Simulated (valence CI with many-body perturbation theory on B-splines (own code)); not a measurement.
**E1 line list for Bh III**

Calculated by configuration interaction combined with many-body perturbation theory (CI+MBPT): five valence electrons over a frozen Dirac-Fock core [Rn] 5f14, a basis of 7 s, 7 p, 8 d, 6 f, 4 g, 1 h functions for each j, with the one-electron correlation potential Σ1 (screened to all orders), the two-electron term Σ2, the three-electron term Σ3, Breit, model QED; selected single and double excitations, second order for the rest, scaled by the run's own slope (own B-spline code, finite nucleus).

No measured spectrum was set against this ion. As an estimate, terms of the open shell hold to 2 to 4 % of their energy, and close levels can change places; different configurations can be misplaced against each other by 1,000 to 8,000 cm⁻¹. Among the levels kept, up to 2400 cm⁻¹ of a level comes from second order outside the variational space, and about a tenth of that is noise between levels of different J, which matters for small intervals.

Lines 151 to 200 of 589 in falling wavelength, among levels below 93959 cm⁻¹, chosen from the strongest by gf and those to the six lowest levels. Wavelengths and rates use the calculated energies, so an error of 2000 cm⁻¹ moves a line at 182.9 nm by 3.7 % and its rate by three times that or more. Electric multipoles are in the length gauge, E1 and E2 with the static RPA response of the core. Weak lines are less certain than strong ones. Lines between different terms over intervals too small for the method are left out, as are lines whose strength nearly cancels. Where a level lies close to another of its J and parity, the split of strength between their lines is uncertain. The highest levels of a list are the least certain.

Levels are named by their leading jj configuration (3d3/2^4 stands for four electrons in 3d with j = 3/2), which in mixed levels can hold well under half, so a name can repeat and another be missing. Letters in brackets count levels of one name in rising energy.

| λ vac (nm) | Upper | Lower | A (s⁻¹) | S (a.u.) with core polarisation | S without |
| --- | --- | --- | --- | --- | --- |
| 182.9 | (6d3/2^2 6d5/2^2 7p1/2) J=5/2 [b] | (6d3/2^3 6d5/2 7s) J=5/2 [b] | 3.70e+07 | 6.70e-01 | 8.59e-01 |
| 182.9 | (6d3/2^2 6d5/2 7s 7p1/2) J=5/2 [c] | (6d3/2^3 6d5/2 7s) J=7/2 [a] | 4.13e+06 | 7.49e-02 | 1.02e-01 |
| 182.6 | (6d3/2^3 6d5/2 7p1/2) J=7/2 | (6d3/2^2 6d5/2 7s^2) J=5/2 [a] | 3.91e+07 | 9.39e-01 | 1.20e+00 |
| 182.3 | (6d3/2^2 6d5/2^2 7p1/2) J=5/2 [b] | (6d3/2^3 6d5/2 7s) J=7/2 [c] | 2.13e+07 | 3.82e-01 | 4.77e-01 |
| 182.3 | (6d3/2^2 6d5/2^2 7p1/2) J=9/2 [b] | (6d3/2^2 6d5/2^2 7s) J=9/2 [a] | 5.88e+07 | 1.76e+00 | 2.24e+00 |
| 182.2 | (6d3/2 6d5/2^2 7s 7p1/2) J=5/2 [a] | (6d3/2^3 6d5/2 7s) J=3/2 [b] | 3.31e+07 | 5.93e-01 | 7.60e-01 |
| 182.2 | (6d3/2^2 6d5/2 7s 7p1/2) J=9/2 [d] | (6d3/2^3 6d5/2 7s) J=7/2 [b] | 7.79e+07 | 2.32e+00 | 2.95e+00 |
| 182.1 | (6d3/2^2 6d5/2^2 7p1/2) J=3/2 [a] | (6d3/2^4 6d5/2) J=5/2 | 1.11e+07 | 1.33e-01 | 1.64e-01 |
| 181.8 | (6d3/2^2 6d5/2^2 7p1/2) J=9/2 [c] | (6d3/2^2 6d5/2^2 7s) J=11/2 [a] | 2.58e+07 | 7.66e-01 | 9.99e-01 |
| 181.2 | (6d3/2^2 6d5/2^2 7p1/2) J=11/2 [b] | (6d3/2^2 6d5/2^2 7s) J=9/2 [b] | 1.00e+07 | 3.53e-01 | 4.31e-01 |
| 181.1 | (6d3/2 6d5/2^2 7s 7p1/2) J=1/2 [b] | (6d3/2^2 6d5/2^2 7s) J=3/2 [b] | 5.39e+07 | 3.16e-01 | 3.95e-01 |
| 181.0 | (6d3/2^2 6d5/2 7s 7p1/2) J=5/2 [d] | (6d3/2^3 6d5/2 7s) J=5/2 [b] | 4.47e+07 | 7.86e-01 | 9.78e-01 |
| 180.9 | (6d3/2^2 6d5/2 7s 7p1/2) J=5/2 [b] | (6d3/2^3 7s^2) J=3/2 | 2.82e+07 | 4.94e-01 | 6.53e-01 |
| 180.8 | (6d3/2^2 6d5/2^2 7p1/2) J=7/2 [d] | (6d3/2^2 6d5/2^2 7s) J=5/2 [b] | 1.64e+08 | 3.84e+00 | 4.89e+00 |
| 180.8 | (6d3/2^3 6d5/2 7p3/2) J=5/2 | (6d3/2^2 6d5/2^2 7s) J=7/2 [b] | 3.06e+07 | 5.35e-01 | 6.86e-01 |
| 180.6 | (6d3/2 6d5/2^2 7s 7p1/2) J=9/2 [b] | (6d3/2^2 6d5/2^2 7s) J=9/2 [c] | 1.33e+07 | 3.88e-01 | 5.35e-01 |
| 180.4 | (6d3/2^2 6d5/2 7s 7p1/2) J=5/2 [d] | (6d3/2^3 6d5/2 7s) J=7/2 [c] | 3.62e+07 | 6.30e-01 | 8.11e-01 |
| 180.2 | (6d3/2^2 6d5/2^2 7p1/2) J=5/2 [a] | (6d3/2^4 6d5/2) J=5/2 | 3.53e+06 | 6.13e-02 | 7.83e-02 |
| 180.2 | (6d3/2^2 6d5/2 7s 7p1/2) J=3/2 [f] | (6d3/2^2 6d5/2^3) J=5/2 [a] | 3.23e+07 | 3.73e-01 | 4.78e-01 |
| 179.4 | (6d3/2^2 6d5/2^2 7p1/2) J=7/2 [d] | (6d3/2^2 6d5/2^2 7s) J=9/2 [b] | 2.52e+07 | 5.74e-01 | 7.20e-01 |
| 179.2 | (6d3/2^2 6d5/2^2 7p1/2) J=11/2 [c] | (6d3/2^2 6d5/2^2 7s) J=9/2 [c] | 1.96e+07 | 6.68e-01 | 8.17e-01 |
| 179.2 | (6d3/2^2 6d5/2 7s 7p1/2) J=7/2 [c] | (6d3/2^3 6d5/2 7s) J=5/2 [a] | 1.83e+07 | 4.15e-01 | 5.47e-01 |
| 179.1 | (6d3/2^2 7s^2 7p1/2) J=5/2 | (6d3/2^3 6d5/2 7s) J=3/2 [a] | 1.86e+07 | 3.17e-01 | 4.24e-01 |
| 179.1 | (6d3/2^2 6d5/2 7s 7p3/2) J=7/2 | (6d3/2 6d5/2^2 7s^2) J=7/2 | 1.99e+07 | 4.52e-01 | 5.68e-01 |
| 179.1 | (6d3/2^2 6d5/2^2 7p1/2) J=11/2 [b] | (6d3/2^2 6d5/2^2 7s) J=11/2 [a] | 1.51e+08 | 5.13e+00 | 6.54e+00 |
| 179.0 | (6d3/2^3 6d5/2 7p1/2) J=5/2 | (6d3/2^2 6d5/2 7s^2) J=5/2 [a] | 7.09e+07 | 1.20e+00 | 1.54e+00 |
| 178.9 | (6d3/2 6d5/2^2 7s 7p1/2) J=11/2 | (6d3/2^3 6d5/2^2) J=11/2 | 1.26e+08 | 4.26e+00 | 5.55e+00 |
| 178.8 | (6d3/2^2 6d5/2^2 7p1/2) J=9/2 [a] | (6d3/2^3 6d5/2 7s) J=7/2 [c] | 1.64e+07 | 4.62e-01 | 5.97e-01 |
| 178.6 | (6d3/2^2 6d5/2 7s 7p1/2) J=7/2 [d] | (6d3/2^3 6d5/2 7s) J=7/2 [c] | 1.28e+07 | 2.88e-01 | 3.64e-01 |
| 178.5 | (6d3/2 6d5/2 7s^2 7p1/2) J=5/2 | (6d3/2^3 6d5/2 7s) J=3/2 [b] | 1.68e+07 | 2.83e-01 | 3.64e-01 |
| 178.4 | (6d3/2^2 6d5/2^2 7p1/2) J=3/2 [c] | (6d3/2^2 6d5/2^2 7s) J=5/2 [a] | 5.03e+07 | 5.64e-01 | 7.22e-01 |
| 178.0 | (6d3/2 6d5/2^2 7s 7p1/2) J=5/2 [d] | (6d3/2^2 6d5/2^2 7s) J=3/2 [a] | 5.64e+07 | 9.42e-01 | 1.18e+00 |
| 178.0 | (6d3/2^2 6d5/2 7s 7p1/2) J=3/2 [e] | (6d3/2^3 6d5/2 7s) J=1/2 | 2.84e+07 | 3.16e-01 | 4.12e-01 |
| 177.9 | (6d3/2^2 6d5/2^2 7p1/2) J=5/2 [a] | (6d3/2^3 6d5/2 7s) J=7/2 [a] | 5.86e+07 | 9.77e-01 | 1.27e+00 |
| 177.8 | (6d3/2^2 6d5/2^2 7p1/2) J=11/2 [c] | (6d3/2^3 6d5/2^2) J=11/2 | 7.55e+07 | 2.51e+00 | 3.19e+00 |
| 177.5 | (6d3/2 6d5/2^2 7s 7p1/2) J=3/2 [a] | (6d3/2^3 6d5/2 7s) J=5/2 [b] | 2.60e+07 | 2.87e-01 | 3.54e-01 |
| 177.0 | (6d3/2^2 6d5/2 7s 7p1/2) J=7/2 [d] | (6d3/2^3 6d5/2 7s) J=7/2 [b] | 7.71e+07 | 1.69e+00 | 2.18e+00 |
| 176.7 | (6d3/2^2 6d5/2 7s 7p1/2) J=5/2 [b] | (6d3/2^3 6d5/2 7s) J=3/2 [a] | 8.80e+07 | 1.44e+00 | 1.87e+00 |
| 176.4 | (6d3/2 6d5/2^2 7s 7p1/2) J=5/2 [d] | (6d3/2^2 6d5/2^2 7s) J=7/2 [c] | 4.59e+07 | 7.46e-01 | 9.54e-01 |
| 176.4 | (6d3/2^3 6d5/2 7p1/2) J=3/2 | (6d3/2^3 6d5/2 7s) J=5/2 [a] | 6.61e+07 | 7.16e-01 | 8.99e-01 |
| 176.2 | (6d3/2^2 6d5/2 7s 7p1/2) J=9/2 [c] | (6d3/2^3 6d5/2 7s) J=9/2 | 3.17e+07 | 8.57e-01 | 1.11e+00 |
| 176.2 | (6d3/2 6d5/2^2 7s 7p1/2) J=5/2 [a] | (6d3/2^3 6d5/2 7s) J=7/2 [c] | 2.06e+07 | 3.33e-01 | 3.99e-01 |
| 176.2 | (6d3/2^3 6d5/2 7p1/2) J=7/2 | (6d3/2^3 6d5/2 7s) J=9/2 | 9.24e+07 | 2.00e+00 | 2.56e+00 |
| 176.0 | (6d3/2^3 6d5/2 7p3/2) J=5/2 | (6d3/2 6d5/2^2 7s^2) J=3/2 | 3.76e+07 | 6.08e-01 | 7.81e-01 |
| 176.0 | (6d3/2^2 6d5/2 7s 7p3/2) J=9/2 | (6d3/2^3 6d5/2^2) J=11/2 | 3.02e+07 | 8.12e-01 | 1.09e+00 |
| 175.6 | (6d3/2^3 7s 7p1/2) J=3/2 [b] | (6d3/2^4 7s) J=1/2 | 1.10e+08 | 1.18e+00 | 1.53e+00 |
| 175.4 | (6d3/2 6d5/2^2 7s 7p1/2) J=7/2 [b] | (6d3/2^2 6d5/2^3) J=5/2 [a] | 1.39e+07 | 2.97e-01 | 3.89e-01 |
| 175.0 | (6d3/2 6d5/2^2 7s 7p1/2) J=1/2 [a] | (6d3/2^2 6d5/2^2 7s) J=1/2 [a] | 7.86e+07 | 4.16e-01 | 5.45e-01 |
| 174.9 | (6d3/2^2 6d5/2 7s 7p1/2) J=3/2 [d] | (6d3/2^2 6d5/2^2 7s) J=1/2 [a] | 4.17e+07 | 4.41e-01 | 5.79e-01 |
| 174.9 | (6d3/2^2 6d5/2 7s 7p3/2) J=9/2 | (6d3/2 6d5/2^2 7s^2) J=7/2 | 2.49e+07 | 6.57e-01 | 8.22e-01 |

The calculation behind this took 13 min of wall time on one thread of Intel Xeon at 2.3 GHz. The host was shared with other jobs, which can slow a run.
